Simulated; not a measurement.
Values are calculated unless marked as measured or tabulated.
At III, configuration [Hg] 6p3 (the NIST ground configuration). Code: a radial shooting solver on a logarithmic mesh with Libxc functionals. Model: scalar-relativistic Kohn-Sham, r2SCAN, spin-polarised, spherical densities, finite nucleus; open shells are filled with parallel spins first (spin-orbit coupling, left out, can overturn this in heavy ions); meta-GGA in the generalised Kohn-Sham scheme; Fermi nuclear charge, rms radius 5.5391 fm.

Normalised radial functions P(r) = r R(r), r in bohr:

| r | 5p up | 5d up |
|---|---|---|
| 0.0009247 | 0.0031 | 0.0000 |
| 0.001447 | 0.0064 | 0.0000 |
| 0.002283 | 0.0134 | 0.0001 |
| 0.003574 | 0.0275 | 0.0004 |
| 0.005594 | 0.0550 | 0.0014 |
| 0.008755 | 0.1057 | 0.0046 |
| 0.0137 | 0.1883 | 0.0144 |
| 0.02162 | 0.2937 | 0.0429 |
| 0.03384 | 0.3451 | 0.1116 |
| 0.05297 | 0.1895 | 0.2408 |
| 0.0829 | -0.2350 | 0.3767 |
| 0.1298 | -0.4739 | 0.2911 |
| 0.2031 | 0.1318 | -0.2027 |
| 0.3204 | 0.6966 | -0.5640 |
| 0.5015 | -0.2864 | 0.0530 |
| 0.785 | -1.2550 | 0.9584 |
| 1.229 | -0.7611 | 0.9382 |
| 1.923 | -0.1462 | 0.3809 |
| 3.034 | -0.0071 | 0.0617 |
| 4.749 | -0.0001 | 0.0028 |
| 7.433 | 0.0000 | 0.0000 |

5p up: eigenvalue -138.67 eV, 3 radial nodes at r = 0.0662, 0.190, 0.458 bohr, <r> = 0.896 bohr, 90 % of the charge inside 1.28 bohr. 5d up: eigenvalue -59.704 eV, 2 radial nodes at r = 0.174, 0.490 bohr, <r> = 1.12 bohr, 90 % of the charge inside 1.67 bohr.

Run time: the calculation behind this took 0.27 s of wall time on one thread (processor not recorded).
